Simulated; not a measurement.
Consider the substitution at a C–Si bond: `BN(C)[SiH2]C` + H₂S → CH₃SH + `BN(C)[SiH3]`.

Computed with an electronic-structure code on PBE0-D4/def2-TZVP structures; ΔE is electronic, products minus reactants. CBS: MP2 limit from def2 TZ/QZ plus the TZ coupled-cluster correction, frozen cores. This one scheme is used for every species. DFT in def2-TZVPP. Each species was taken in one conformer, which may not be the lowest.

| level | ΔE (kJ/mol) |
| --- | --- |
| PBE-D4 | 58.2 |
| MP2/def2-SVP | 60.5 |

Problem. What does CCSD(T)/CBS give? (Estimate.)

Solution. The program gave: +60.6 kJ/mol. The listed levels differ from it by -2.4, -0.1 kJ/mol.

Largest T1 diagnostic among the species: 0.012.

From BLYP to BHLYP (50 % exact exchange), in def2-TZVPP and without D4, ΔE moves by +3.4 kJ/mol. In def2-TZVPP, CCSD(T) changes the Hartree–Fock value by +10.4 kJ/mol (the triples alone add +0.5 kJ/mol) and MP2 changes it by +11.3 kJ/mol.

CCSD(T)/CBS has its own doubt, a few kJ/mol and more with outer-core shells, so smaller differences from it don't rank the levels.

Wall-clock times of runs on species here (3 to 15 atoms): PBE-D4/def2-TZVPP single point (4 runs), 0.2 to 4.5 s each; CCSD(T)/def2-TZVPP single point (4 runs), 0.3 s to 13 min each. They ran on 2 to 4 threads of Arm Neoverse V2 or Intel Xeon 6975P-C (where recorded). Some hosts were shared with other jobs. The program was a development build.
